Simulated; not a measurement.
U III, configuration [Xe] 4f14 5d10 5f4 6s1 6p6 7s1 (not the ground configuration). Method: scalar-relativistic Kohn-Sham, BLYP, spin-polarised, spherical densities, finite nucleus; open shells are filled with parallel spins first (spin-orbit coupling, left out, can overturn this in heavy ions); Fermi nuclear charge, rms radius 5.8571 fm; computed with a radial shooting solver on a logarithmic mesh with Libxc functionals.

Normalised radial functions P(r) = r R(r), r in bohr:

| r | 5d up | 5d down |
|---|---|---|
| 0.002239 | 0.0002 | 0.0002 |
| 0.003589 | 0.0008 | 0.0008 |
| 0.005754 | 0.0026 | 0.0026 |
| 0.009226 | 0.0087 | 0.0088 |
| 0.01479 | 0.0280 | 0.0282 |
| 0.02352 | 0.0810 | 0.0815 |
| 0.03771 | 0.2052 | 0.2066 |
| 0.06046 | 0.3992 | 0.4020 |
| 0.09693 | 0.4634 | 0.4665 |
| 0.1554 | 0.0069 | 0.0067 |
| 0.2491 | -0.6570 | -0.6615 |
| 0.3962 | -0.1991 | -0.1990 |
| 0.6352 | 1.0356 | 1.0430 |
| 1.018 | 1.0485 | 1.0453 |
| 1.633 | 0.3156 | 0.3110 |
| 2.618 | 0.0265 | 0.0264 |
| 4.163 | 0.0004 | 0.0004 |
| 6.674 | 0.0000 | 0.0000 |
| 10.7 | 0.0000 | 0.0000 |

5d up: eigenvalue -113.73 eV, 2 radial nodes at r = 0.156, 0.427 bohr, <r> = 0.887 bohr, 90 % of the charge inside 1.29 bohr. 5d down: eigenvalue -111.41 eV, 2 radial nodes at r = 0.156, 0.427 bohr, <r> = 0.883 bohr, 90 % of the charge inside 1.29 bohr.

The run behind this took 0.27 s of wall time on one thread (processor not recorded).
